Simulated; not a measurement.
Reactions of C₂H₄FNSi, SMILES `FC1=N[SiH2]C1`.

Calculated with an electronic-structure code (gas phase, PBE0-D4/def2-TZVP geometries, no zero-point term in ΔE). CCSD(T)/CBS adds triple-zeta CCSD(T) − MP2 to the extrapolated MP2 energy (def2 sets, frozen cores). This one scheme is used for every species, atoms too. Functionals use def2-TZVPP. No spin–orbit coupling; open shells (•) take unrestricted orbitals. Spin–orbit coupling would lower the free atoms: a little for C, F, Si. One conformer a species, not always the lowest.

```tsv
reaction	r2SCAN-D4 (kJ/mol)
`FC1=N[SiH2]C1` → `N#C[SiH2]CF`	30
`FC1=N[SiH2]C1` → `C[SiH](F)C#N`	-228
`FC1=N[SiH2]C1` → `N=C1[SiH2]C1F`	220
`FC1=N[SiH2]C1` → `FC1C=N[SiH2]1`	97
`FC1=N[SiH2]C1` → `N=C=C(F)[SiH3]`	158
`FC1=N[SiH2]C1` → `C[SiH]1N=C1F`	58
`FC1=N[SiH2]C1` → `FC1=C[SiH2]N1`	25
`FC1=N[SiH2]C1` + H₂ → `C1=N[SiH2]C1` + H–F	-19
`FC1=N[SiH2]C1` → 2 C• + F• + 4 H• + N• + Si•	3516
```

(1) Give the CCSD(T)/CBS values in the same order. (Estimate.)

Largest T1 diagnostic: 0.015, for `N=C1[SiH2]C1F`.

## Answers

(1) The program gave: 5, -257, 230, 86, 166, 62, 28, -45, 3497 kJ/mol.

Wall-clock times of runs on species here: PBE0-D4/def2-TZVP vibrational analysis (11 runs), 0.15 s to 3.3 min each. They ran on 2 threads of various AMD EPYC, Arm Neoverse and Intel Xeon processors (where recorded). Some shared hosts; development build.
